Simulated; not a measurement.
Reactions of `[GeH3][SbH2]`.

Calculated with an electronic-structure code (gas phase, PBE0-D4/def2-TZVP geometries, no zero-point term in ΔE). CBS: MP2 limit from def2 TZ/QZ plus the TZ coupled-cluster correction, frozen cores. This one scheme is used for every species. DFT in def2-TZVPP. Elements past krypton have def2 core potentials. For Ge, In, Sb outer-core shells are correlated without core-valence functions, which leaves a few kJ/mol of doubt a bond. Scalar relativity is left out up to krypton. Each species was taken in one conformer, which may not be the lowest.

| reaction | ωB97X-V (kJ/mol) | CCSD/CBS(def2) (kJ/mol) |
| --- | --- | --- |
| `[GeH3][SbH2]` + `C#CO` → `C#C[O][SbH2]` + GeH₄ | 26 | 34 |
| `[GeH3][SbH2]` + H₂O → `[OH][SbH2]` + GeH₄ | 50 | 60 |
| `[GeH3][SbH2]` + dimethylamine → `C[N](C)[SbH2]` + GeH₄ | 81 | 82 |
| `[GeH3][SbH2]` + `C#CCC#N` → `C#[C][GeH2][SbH2]` + acetonitrile | -59 | -64 |
| `[GeH3][SbH2]` + `OC#C[SiH3]` → `[SiH3]C#C[O][GeH3]` + stibine | 2 | 10 |
| `[GeH3][SbH2]` + `CC[SiH2]C#N` → `CC[SiH2][SbH2]` + `N#[C][GeH3]` | 37 | 37 |
| `[GeH3][SbH2]` + silanol → `[SiH3][O][SbH2]` + GeH₄ | 37 | 43 |
| `[GeH3][SbH2]` + `[F][InH][Cl]` → `[F][In]([Cl])[GeH3]` + stibine | -15 | -17 |
| `[GeH3][SbH2]` + `O[SiH2]F` → `F[SiH2][O][GeH3]` + stibine | 6 | 13 |
| `[GeH3][SbH2]` + `C=C[SiH2]S` → `C=C[SiH2][S][GeH3]` + stibine | -4 | 1 |

Q: Give the CCSD(T)/CBS values in the same order. (Best estimate.)

A: Computed: 32, 60, 78, -65, 10, 36, 43, -17, 15, -1 kJ/mol.

Largest T1 diagnostic: 0.015, for `[F][InH][Cl]`.

Wall times of runs on species here (3 to 13 atoms): PBE0-D4/def2-TZVPP single point (25 runs), 0.2 to 4.7 s each on 2 to 4 threads, plus one NVIDIA H100 GPU for one of the runs; PBE0-D4/def2-TZVP vibrational analysis (23 runs), 0.8 s to 3.6 min each on 2 to 4 threads, plus one NVIDIA H100 GPU for one of the runs. They ran on various AMD EPYC, Arm Neoverse and Intel Xeon processors (where recorded). Some hosts and some GPUs were shared, and the program was a development build.
